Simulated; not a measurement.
The numbers below are computed, except where a source is named.
Exchange energies: the exact (Fock) value of the Kohn-Sham orbitals and density-functional approximations, in hartree. Species: O+ [He] 2s2 2p3; Mo [Kr] 4d5 5s1; Ac2+ [Rn] 7s1. Code: a radial shooting solver on a logarithmic mesh with Libxc functionals. Model: non-relativistic Kohn-Sham, PBE, spin-polarised, spherical densities, point nucleus. Every spin shell is full or empty, so the densities are truly spherical. Functionals are evaluated on that one density, not self-consistently.

functional,O+,Mo,Ac2+
exact,-7.88514,-119.804,-408.069
LDA,-7.0660,-113.61,-393.08
PBE,-7.8236,-119.33,-406.53
PBEsol,-7.5380,-116.96,-400.87
RPBE,-7.9063,-119.60,-406.97
PW86,-7.9324,-119.75,-406.18
OPTX,-7.8822,-121.09,-416.08
WC,-7.7020,-118.75,-405.48
B86b,-7.8823,-119.87,-407.87
EV93,-8.1095,-119.64,-405.68
MS2,-7.9129,-119.23,-405.18
TASK,-7.6822,-117.04,-400.77
MVS,-7.8666,-119.89,-408.15

Time and hardware: 3 timed runs behind this needed 0.15 to 0.45 s of wall time each, on one thread (processor not recorded).
